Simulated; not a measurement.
A set of 12 reactions (ligand exchange), with CCSD(T)/CBS values in kJ/mol:

| reaction | ΔE |
| --- | --- |
| `C[O][W]([OH])([OH])([F])([Cl])[O]C` + HCl → `C[O][W]([OH])([F])([Cl])([Cl])[O]C` + H₂O | -13.8 |
| `C[CH2][Mg][O][SiH3]` + H₂S → `[SiH3][O][Mg][SH]` + `CC` | -159.6 |
| `[SiH3][O][Al]([Cl])[O][SiH3]` + `O[SiH3]` → `[SiH3][O][Al]([O][SiH3])[O][SiH3]` + HCl | 2.5 |
| `C=[C]([SiH3])[InH][Cl]` + HCl → `[Cl][InH][Cl]` + `C=C[SiH3]` | -112.9 |
| `[CH3][V](=[O])([F])[F]` + NH₃ → `[CH3][V]([NH2])(=[O])[F]` + H–F | 49.0 |
| `C[CH2][Mg][O][SiH3]` + CH₃OH → `C[CH2][Mg][O]C` + `O[SiH3]` | 41.7 |
| `[SiH3][SiH2]SS` + `CSS` → `CSS[SiH3]` + `[SiH3]SS` | -56.1 |
| `N[SiH2][SiH](N)F` + `CBO` → `CBO[SiH](N)F` + `N[SiH3]` | -123.3 |
| `C[O][Mg][S]C` + NH₃ → `C[O][Mg][NH2]` + CH₃SH | 60.1 |
| `F[SiH](Cl)[GeH2][Cl]` + `N=CS` → `S/C=[N]/[GeH2][Cl]` + `F[SiH2]Cl` | -8.7 |
| `[OH][Ti]([F])([Cl])[I]` + HCl → `[OH][Ti]([F])([Cl])[Cl]` + HI | -2.6 |
| `[GeH3][S][SiH2]I` + NH₃ → `N[SiH2][S][GeH3]` + HI | 35.2 |

Gas-phase electronic energies from the program, PBE0-D4/def2-TZVP geometries. CBS: MP2 limit from def2 TZ/QZ plus the TZ coupled-cluster correction, frozen cores. This one scheme is used for every species. Functionals use def2-TZVPP. B3LYP here is the variant with VWN-RPA as its local correlation; programs differ in this. def2 core potentials past Kr. For Ge, I, In, Mg, Ti, V, W outer-core shells are correlated without core-valence functions, which leaves a few kJ/mol of doubt a bond. Scalar relativity is left out up to krypton. One conformer a species, not always the lowest.

Task: Give the mean, mean absolute and largest difference (level minus CCSD(T)/CBS, kJ/mol) for: PBE0-D4, B3LYP-D4, ωB97X-V, B2PLYP, B3LYP, MP2/def2-TZVPP, SCS-MP2/def2-TZVPP, CCSD(T)/def2-TZVPP, HF/def2-QZVPP, MP2/def2-QZVPP, SCS-MP2/def2-QZVPP, HF/CBS(def2), MP2/CBS(def2), CCSD/CBS(def2). (Estimate.)

Result: The calculation gave: 
```
             level  mean  mean absolute  largest
           PBE0-D4   3.8            6.2     18.7
          B3LYP-D4   0.0            5.1     13.8
           ωB97X-V   0.5            6.7     18.8
            B2PLYP  -1.8            4.4     10.2
             B3LYP  -0.7            7.4     19.2
    MP2/def2-TZVPP  -3.0            5.6    -13.0
SCS-MP2/def2-TZVPP  -3.6            4.2    -13.1
CCSD(T)/def2-TZVPP  -0.6            3.2     -9.1
     HF/def2-QZVPP  -7.8           15.8    -37.4
    MP2/def2-QZVPP  -2.8            6.2    -11.4
SCS-MP2/def2-QZVPP  -3.5            4.0    -11.1
      HF/CBS(def2)  -7.9           15.9    -37.4
     MP2/CBS(def2)  -2.4            6.8    -13.9
    CCSD/CBS(def2)  -0.8            2.7     -5.4
```

The largest T1 diagnostic in the set is 0.032, for `[CH3][V]([NH2])(=[O])[F]` (customary mark 0.02).

CCSD(T)/CBS is a level of theory with its own doubt, and the functionals carry their triple-zeta basis error, so these figures describe this set and don't rank the functionals.

Wall-clock times of runs on species here (2 to 17 atoms): PBE0-D4/def2-TZVPP single point (40 runs), 0.15 to 11 s each on 2 to 4 threads, plus one NVIDIA H100 GPU for 4 of the runs; B3LYP-D4/def2-TZVPP single point (40 runs), 0.25 to 15 s each on 2 to 4 threads, plus one NVIDIA H100 GPU for 4 of the runs; CCSD(T)/def2-QZVPP single point (12 runs), 0.75 s to 4.8 min each on 2 to 4 threads, plus one NVIDIA H100 GPU for 2 of the runs; MP2/def2-QZVPP single point (28 runs), 3.9 to 70 s each on 2 to 4 threads, plus one NVIDIA H100 GPU for 4 of the runs; CCSD(T)/def2-TZVPP single point (40 runs), 0.25 s to 17 min each on 2 to 4 threads, plus one NVIDIA H100 GPU for 4 of the runs; PBE0-D4/def2-TZVP vibrational analysis (35 runs), 0.8 s to 6.4 min each on 2 to 4 threads, plus one NVIDIA H100 GPU for 2 of the runs. They ran on various AMD EPYC, Arm Neoverse and Intel Xeon processors (where recorded). Some hosts and some GPUs were shared, and the program was a development build.
